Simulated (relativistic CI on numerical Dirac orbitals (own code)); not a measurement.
**Energy levels of Og⁵⁹⁺**

These numbers are calculated, not measured: Dirac-Coulomb-Breit CI, orbitals from a KLI potential per configuration, QED by a radiative potential, unscaled Slater integrals (own radial code, finite nucleus).

Configurations in the expansion (outside the closed core [Ar] 3d10): 4s2 4p6 4d10 4f13, 4s2 4p6 4d9 4f14, 4s2 4p6 4d10 4f12 5s, 4s2 4p6 4d10 4f11 5s2, 4s2 4p5 4d10 4f14, 4s2 4p6 4d10 4f12 5p, 4s2 4p6 4d10 4f11 5s 5p, 4s2 4p6 4d9 4f13 5s, 4s2 4p6 4d9 4f12 5s2, 4s2 4p6 4d10 4f12 5d, 4s2 4p6 4d8 4f14 5s, 4s2 4p6 4d10 4f11 5s 5d, 4s2 4p6 4d10 4f11 5p2, 4s 4p6 4d10 4f14, 4s2 4p6 4d9 4f12 5s 5p, 4s2 4p6 4d9 4f13 5p, 4s2 4p6 4d10 4f12 5f, 4s2 4p6 4d8 4f14 5p, 4s2 4p6 4d10 4f11 5p 5d, 4s2 4p6 4d8 4f13 5s2, 4s2 4p6 4d10 4f12 6s, 4s2 4p6 4d10 4f12 5g, 4s2 4p6 4d9 4f12 5p2, 4s2 4p5 4d10 4f12 5s2, 4s2 4p6 4d8 4f14 5d, 4s2 4p6 4d9 4f13 5d, 4s2 4p6 4d10 4f11 5d2, 4s2 4p5 4d9 4f14 5s, 4s2 4p6 4d10 4f12 6p, 4s2 4p5 4d10 4f13 5s, 4s2 4p6 4d10 4f12 6d, 4s2 4p6 4d9 4f13 6s, 4s2 4p6 4d10 4f12 7s, 4p6 4d10 4f14 5s. Levels of other configurations are missing.

The lowest level is 4s2 4p6 4d10 4f13 2F°_7/2, with 100 % of that term; Hund's rules for 4s2 4p6 4d10 4f13 give 2F° with J = 7/2, in agreement.

| No. | Configuration | Term | J | E (Ry) | % | Next component (%) | Landé g | jj configuration (%) |
| --- | --- | --- | --- | --- | --- | --- | --- | --- |
| 1 | 4s2 4p6 4d10 4f13 | 2F° | 7/2 | 0.0000 | 100 |  | 1.132 | 4f7/2^7 (100) |
| 2 | 4s2 4p6 4d10 4f13 | 2F° | 5/2 | 3.7567 | 100 |  | 0.845 | 4f5/2^5 4f7/2^8 (100) |
| 3 | 4s2 4p6 4d10 4f12 5s | 4H | 13/2 | 34.9180 | 91 | 8 2I | 1.207 | 4f7/2^6 5s (99) |
| 4 | 4s2 4p6 4d10 4f12 5s | 2H | 11/2 | 35.1065 | 62 | 28 4H | 1.076 | 4f7/2^6 5s (99) |
| 5 | 4s2 4p6 4d10 4f12 5s | 4F | 9/2 | 35.1131 | 61 | 35 2G | 1.231 | 4f7/2^6 5s (100) |
| 6 | 4s2 4p6 4d10 4f12 5s | 2F | 7/2 | 35.2361 | 42 | 38 2G | 1.033 | 4f7/2^6 5s (100) |
| 7 | 4s2 4p6 4d10 4f12 5s | 2D | 5/2 | 35.8242 | 52 | 33 4P | 1.279 | 4f7/2^6 5s (100) |
| 8 | 4s2 4p6 4d10 4f12 5s | 2D | 3/2 | 35.8733 | 53 | 24 2P | 0.897 | 4f7/2^6 5s (99) |
| 9 | 4s2 4p6 4d10 4f12 5s | 2S | 1/2 | 36.9517 | 47 | 38 4P | 2.037 | 4f7/2^6 5s (99) |
| 10 | 4s2 4p6 4d10 4f12 5s | 4H | 11/2 | 38.6701 | 70 | 30 2H | 1.109 | 4f5/2^5 4f7/2^7 5s (100) |
| 11 | 4s2 4p6 4d10 4f12 5s | 4H | 9/2 | 38.6752 | 72 | 21 2H | 0.962 | 4f5/2^5 4f7/2^7 5s (100) |
| 12 | 4s2 4p6 4d10 4f12 5s | 4F | 7/2 | 38.8554 | 64 | 22 2G | 1.069 | 4f5/2^5 4f7/2^7 5s (100) |
| 13 | 4s2 4p6 4d10 4f12 5s | 2G | 9/2 | 38.9100 | 38 | 32 4F | 1.110 | 4f5/2^5 4f7/2^7 5s (100) |
| 14 | 4s2 4p6 4d10 4f12 5s | 4F | 5/2 | 38.9833 | 65 | 33 2F | 0.969 | 4f5/2^5 4f7/2^7 5s (100) |
| 15 | 4s2 4p6 4d10 4f12 5s | 2F | 7/2 | 39.0145 | 55 | 19 4F | 1.059 | 4f5/2^5 4f7/2^7 5s (100) |
| 16 | 4s2 4p6 4d10 4f12 5s | 4P | 5/2 | 39.5387 | 55 | 31 2F | 1.291 | 4f5/2^5 4f7/2^7 5s (99) |
| 17 | 4s2 4p6 4d10 4f12 5s | 4F | 3/2 | 39.5822 | 36 | 32 2P | 1.079 | 4f5/2^5 4f7/2^7 5s (98) |
| 18 | 4s2 4p6 4d10 4f12 5s | 2I | 13/2 | 39.6445 | 91 | 8 4H | 1.079 | 4f5/2^5 4f7/2^7 5s (99) |
| 19 | 4s2 4p6 4d10 4f12 5s | 2I | 11/2 | 39.6639 | 90 | 8 2H | 0.928 | 4f5/2^5 4f7/2^7 5s (99) |
| 20 | 4s2 4p6 4d10 4f12 5s | 4P | 3/2 | 39.9296 | 65 | 33 2P | 1.559 | 4f5/2^5 4f7/2^7 5s (100) |
| 21 | 4s2 4p6 4d10 4f12 5s | 2P | 1/2 | 40.0577 | 67 | 32 4P | 1.307 | 4f5/2^5 4f7/2^7 5s (100) |
| 22 | 4s2 4p6 4d10 4f12 5s | 4H | 7/2 | 42.4904 | 71 | 26 2G | 0.729 | 4f5/2^4 4f7/2^8 5s (100) |
| 23 | 4s2 4p6 4d10 4f12 5s | 2H | 9/2 | 42.6147 | 47 | 27 4H | 0.974 | 4f5/2^4 4f7/2^8 5s (100) |
| 24 | 4s2 4p6 4d9 4f14 | 2D | 5/2 | 42.7685 | 100 |  | 1.188 | 4d5/2^5 (100) |
| 25 | 4s2 4p6 4d10 4f12 5s | 4F | 3/2 | 43.0910 | 44 | 42 2D | 0.687 | 4f5/2^4 4f7/2^8 5s (99) |
| 26 | 4s2 4p6 4d10 4f12 5s | 2D | 5/2 | 43.1380 | 41 | 28 2F | 1.103 | 4f5/2^4 4f7/2^8 5s (99) |
| 27 | 4s2 4p6 4d10 4f12 5p | 4G° | 11/2 | 44.2073 | 54 | 23 2H° | 1.179 | 4f7/2^6 5p1/2 (99) |
| 28 | 4s2 4p6 4d10 4f12 5p | 2I° | 13/2 | 44.3230 | 43 | 26 4I° | 1.103 | 4f7/2^6 5p1/2 (99) |
| 29 | 4s2 4p6 4d10 4f12 5p | 2F° | 7/2 | 44.3930 | 32 | 32 4D° | 1.185 | 4f7/2^6 5p1/2 (100) |
| 30 | 4s2 4p6 4d10 4f12 5p | 2G° | 9/2 | 44.4738 | 36 | 27 2H° | 1.079 | 4f7/2^6 5p1/2 (100) |
| 31 | 4s2 4p6 4d10 4f12 5s | 2S | 1/2 | 44.4885 | 53 | 30 4P | 1.963 | 4f5/2^4 4f7/2^8 5s (99) |
| 32 | 4s2 4p6 4d10 4f12 5p | 2D° | 3/2 | 45.0864 | 35 | 30 2P° | 1.175 | 4f7/2^6 5p1/2 (99) |
| 33 | 4s2 4p6 4d10 4f12 5p | 2F° | 5/2 | 45.1318 | 45 | 26 2D° | 1.006 | 4f7/2^6 5p1/2 (99) |
| 34 | 4s2 4p6 4d10 4f12 5p | 2P° | 1/2 | 46.2197 | 59 | 29 4D° | 0.657 | 4f7/2^6 5p1/2 (99) |
| 35 | 4s2 4p6 4d10 4f12 5p | 4I° | 11/2 | 47.9506 | 52 | 20 2I° | 0.987 | 4f5/2^5 4f7/2^7 5p1/2 (100) |
| 36 | 4s2 4p6 4d10 4f12 5p | 4H° | 9/2 | 47.9757 | 32 | 31 4G° | 1.037 | 4f5/2^5 4f7/2^7 5p1/2 (100) |
| 37 | 4s2 4p6 4d10 4f12 5p | 4G° | 7/2 | 48.1401 | 30 | 26 2G° | 1.027 | 4f5/2^5 4f7/2^7 5p1/2 (100) |
| 38 | 4s2 4p6 4d10 4f12 5p | 2H° | 9/2 | 48.2309 | 35 | 28 2G° | 1.009 | 4f5/2^5 4f7/2^7 5p1/2 (100) |
| 39 | 4s2 4p6 4d10 4f12 5p | 4F° | 5/2 | 48.2434 | 39 | 27 4D° | 1.112 | 4f5/2^5 4f7/2^7 5p1/2 (100) |
| 40 | 4s2 4p6 4d10 4f12 5p | 2F° | 7/2 | 48.3529 | 32 | 29 4G° | 1.060 | 4f5/2^5 4f7/2^7 5p1/2 (100) |
| 41 | 4s2 4p6 4d10 4f12 5p | 4P° | 3/2 | 48.7971 | 25 | 22 2D° | 1.203 | 4f5/2^5 4f7/2^7 5p1/2 (99) |
| 42 | 4s2 4p6 4d10 4f12 5p | 2D° | 5/2 | 48.8989 | 28 | 24 4D° | 1.069 | 4f5/2^5 4f7/2^7 5p1/2 (99) |
| 43 | 4s2 4p6 4d10 4f12 5p | 2K° | 13/2 | 48.9124 | 66 | 29 2I° | 0.975 | 4f5/2^5 4f7/2^7 5p1/2 (99) |
| 44 | 4s2 4p6 4d10 4f12 5p | 2H° | 11/2 | 49.0000 | 59 | 34 2I° | 1.033 | 4f5/2^5 4f7/2^7 5p1/2 (99) |
| 45 | 4s2 4p6 4d10 4f12 5p | 4P° | 1/2 | 49.1425 | 51 | 28 4D° | 1.776 | 4f5/2^5 4f7/2^7 5p1/2 (100) |

Energies count from the lowest computed level; ° marks odd parity. Filled j subshells are mostly left out of the jj labels.

The mean weight of the leading LS term, summed over parents, in these 45 levels is 55 %, and that of the leading jj configuration (from the same eigenvectors) 99 %, so jj coupling describes them better and the LS labels are nominal.

At this charge energies of transitions that change n are usually good to better than 1 %, and those within a shell (Δn = 0) to a few per cent.

LS names give the leading component of a level, which can be under half, so a name can repeat, a term be missing and a line seem to break the LS rules.

Timing: the calculation behind this needed 17 s of wall time on one thread (processor not recorded).
